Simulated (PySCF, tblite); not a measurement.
5-methyl-1-hexyne, C7H12.
SMILES with atom numbers: `[CH:1]#[C:2][CH2:3][CH2:4][CH:5]([CH3:6])[CH3:7]` (hydrogens: H8 on C1; H9, H10 on C3; H11, H12 on C4; H13 on C5; H14, H15, H16 on C6; H17, H18, H19 on C7)

Computed with GFN2-xTB (tblite), gas phase: Langevin dynamics at 400 K from the optimised GFN2-xTB geometry, time step 0.5 fs, friction 0.01 fs⁻¹, 2000 steps. Over the second half of the run the saved frames average 355 K.

Frame at 250 fs, instantaneous temperature 418 K:
```
atom  x, y, z in Å
C1      2.783   -1.504    0.713
C2      2.004   -0.605    0.771
C3      1.321    0.602    0.281
C4      0.207    0.268   -0.702
C5     -0.825   -0.615   -0.070
C6     -1.784   -1.106   -1.104
C7     -1.584    0.341    1.016
H8      3.294   -2.408    0.874
H9      1.044    1.140    1.161
H10     2.064    1.154   -0.253
H11     0.740   -0.195   -1.675
H12    -0.273    1.124   -1.012
H13    -0.419   -1.445    0.461
H14    -2.295   -0.203   -1.461
H15    -1.378   -1.661   -1.869
H16    -2.551   -1.797   -0.723
H17    -1.631    1.373    0.605
H18    -1.046    0.328    1.935
H19    -2.603   -0.066    1.300
```

Frame at 425 fs, instantaneous temperature 447 K:
```
atom  x, y, z in Å
C1      3.315   -1.478    0.819
C2      2.507   -0.564    0.854
C3      1.462    0.379    0.778
C4      0.423    0.035   -0.368
C5     -0.805   -0.819    0.094
C6     -1.731   -1.092   -1.049
C7     -1.531   -0.230    1.261
H8      3.985   -2.252    0.775
H9      0.965    0.435    1.785
H10     1.931    1.305    0.545
H11     1.028   -0.529   -1.092
H12     0.190    0.998   -0.848
H13    -0.349   -1.760    0.512
H14    -1.984   -0.166   -1.517
H15    -1.263   -1.753   -1.759
H16    -2.691   -1.528   -0.719
H17    -1.722    0.861    1.236
H18    -1.017   -0.426    2.256
H19    -2.456   -0.819    1.410
```

Frame at 625 fs, instantaneous temperature 298 K:
```
atom  x, y, z in Å
C1      3.575   -0.520    1.131
C2      2.790    0.346    0.864
C3      1.742    1.216    0.484
C4      0.668    0.753   -0.400
C5     -0.338   -0.248    0.268
C6     -1.660   -0.342   -0.617
C7     -0.679    0.077    1.687
H8      4.296   -1.242    1.387
H9      1.278    1.650    1.423
H10     2.335    2.056    0.050
H11     1.235    0.211   -1.170
H12     0.136    1.560   -0.824
H13     0.121   -1.195    0.373
H14    -2.293    0.524   -0.300
H15    -1.622   -0.488   -1.648
H16    -2.242   -1.231   -0.264
H17    -1.149    1.077    1.918
H18     0.309   -0.084    2.244
H19    -1.371   -0.675    2.083
```

Frame at 800 fs, instantaneous temperature 364 K:
```
atom  x, y, z in Å
C1      3.148   -0.564    0.486
C2      2.613    0.483    0.251
C3      1.939    1.680   -0.085
C4      0.535    1.357   -0.354
C5     -0.292    0.466    0.578
C6     -1.732    0.322    0.020
C7     -0.476    1.156    1.992
H8      3.720   -1.328    0.795
H9      2.037    2.341    0.784
H10     2.372    2.217   -0.865
H11     0.475    0.872   -1.370
H12    -0.062    2.274   -0.477
H13     0.178   -0.476    0.839
H14    -2.334    1.261    0.140
H15    -1.761    0.067   -1.050
H16    -2.256   -0.410    0.602
H17    -1.297    1.884    2.005
H18     0.480    1.623    2.263
H19    -0.845    0.434    2.770
```

Frame at 1000 fs, instantaneous temperature 377 K:
```
atom  x, y, z in Å
C1      3.939    0.013   -0.099
C2      2.936    0.689    0.016
C3      1.919    1.643   -0.047
C4      0.649    1.131   -0.744
C5     -0.299    0.604    0.361
C6     -1.572   -0.016   -0.085
C7     -0.672    1.784    1.260
H8      4.695   -0.748   -0.075
H9      1.755    2.094    0.958
H10     2.279    2.405   -0.771
H11     0.748    0.354   -1.530
H12     0.062    1.965   -1.072
H13     0.289   -0.096    0.961
H14    -2.116    0.747   -0.636
H15    -1.357   -0.855   -0.796
H16    -2.183   -0.327    0.859
H17    -1.280    2.609    0.811
H18     0.159    2.261    1.757
H19    -1.256    1.371    2.170
```

Problem. What do single points at PBE0/pcSseg-1 (PySCF, gas phase) give on these frames?

Solution. 
```
t (fs)  GFN2-xTB E above start (eV)  DFT E above lowest frame (eV)  HOMO (eV)  LUMO (eV)  dipole (D)
   250                         0.94                           0.51      -7.71       0.68        0.59
   425                         0.58                           0.00      -7.44       1.06        0.97
   625                         0.89                           0.29      -7.53       1.11        0.67
   800                         0.69                           0.16      -7.66       1.08        0.72
  1000                         0.92                           0.34      -7.40       0.75        0.82
```

Both levels order the frames alike by energy; measured from each level's lowest frame they differ by 0.15 eV at most. The HOMO–LUMO gap runs from 8.15 to 8.74 eV. These are instantaneous structures, not minima.

Problem. And the isotropic GIAO shieldings (ppm) from the same runs?

Solution. 
```tsv
atom	250 fs	425 fs	625 fs	800 fs	1000 fs	mean	range
C1	107.6	110.3	111.6	111.3	111.7	110.5	4.1
C2	91.2	92.2	96.5	96.7	93.6	94.0	5.5
C3	167.3	170.3	171.7	176.5	169.1	171.0	9.2
C4	139.3	139.4	156.2	150.7	144.3	146.0	16.9
C5	156.4	157.8	157.7	157.4	153.0	156.5	4.8
C6	165.1	162.5	160.6	156.5	153.7	159.7	11.4
C7	152.9	160.7	161.5	158.8	155.2	157.8	8.6
H8	30.5	30.9	30.2	31.7	29.5	30.6	2.2
H9	30.4	28.6	28.4	29.3	28.3	29.0	2.1
H10	29.5	30.1	28.8	30.6	28.1	29.4	2.5
H11	27.9	29.7	29.7	29.5	29.5	29.3	1.8
H12	31.7	29.9	31.4	30.5	31.2	30.9	1.8
H13	30.1	28.9	30.3	29.5	30.2	29.8	1.4
H14	30.7	31.2	30.4	30.2	30.7	30.6	1.0
H15	32.1	30.6	31.4	30.4	29.4	30.8	2.7
H16	30.4	30.3	30.0	30.4	28.3	29.9	2.1
```

What follows is the cost of the whole dynamics run. The run took 8.7 s wall on one thread of an Arm Neoverse V2, shared host with 64 logical CPUs at a one-minute load of 27, and the process peaked at 0.24 GiB of memory.
